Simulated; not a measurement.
Reactions of GaH7NPSi (`[SiH3]P[NH][GaH2]`).

Computed with an electronic-structure code on PBE0-D4/def2-TZVP structures; ΔE is electronic, products minus reactants. CCSD(T)/CBS adds triple-zeta CCSD(T) − MP2 to the extrapolated MP2 energy (def2 sets, frozen cores). This one scheme is used for every species. Elements past krypton have def2 core potentials. For Ga, Sb outer-core shells are correlated without core-valence functions, which leaves a few kJ/mol of doubt a bond. Scalar relativity is left out up to krypton. Each species was taken in one conformer, which may not be the lowest.

**Question.** Order these by ΔE at CCSD(T)/CBS, lowest first. (Best estimate.)
A. `[SiH3]P[NH][GaH2]` + H₂ → `[SiH3]P` + `[NH2][GaH2]`
B. `[SiH3]P[NH][GaH2]` + `CC[NH][SbH2]` → `[SiH3]P[NH][SbH2]` + `CC[NH][GaH2]`
C. `[SiH3]P[NH][GaH2]` + `CB[SiH3]` → `[SiH3]P[SiH3]` + `CB[NH][GaH2]`
D. `[SiH3]P[NH][GaH2]` + `C=CN=C` → `C=NP[SiH3]` + `C=C[NH][GaH2]`
E. `[SiH3]P[NH][GaH2]` + `CN[SiH2][AlH2]` → `CN[SiH2][GaH2]` + `[AlH2][NH]P[SiH3]`
F. `[SiH3]P[NH][GaH2]` + `[CH3][GaH][SiH3]` → `[SiH3][PH][GaH][SiH3]` + `C[NH][GaH2]`
G. `[SiH3]P[NH][GaH2]` + `B[SiH2]F` → `F[SiH2]P[SiH3]` + `B[NH][GaH2]`

**Answer.** G (-51.3 kcal/mol), C (-49.1 kcal/mol), E (-15.3 kcal/mol), A (-11.5 kcal/mol), F (-6.0 kcal/mol), B (+0.1 kcal/mol), D (+2.4 kcal/mol).

Largest T1 diagnostic: 0.015, for `C=NP[SiH3]`.

Wall-clock times of runs on species here: PBE0-D4/def2-TZVP vibrational analysis (20 runs), 0.15 s to 5.7 min each. They ran on 2 to 4 threads of various AMD EPYC, Arm Neoverse and Intel Xeon processors (where recorded), plus one NVIDIA H100 GPU for one of the runs. Some shared hosts and GPUs; development build.
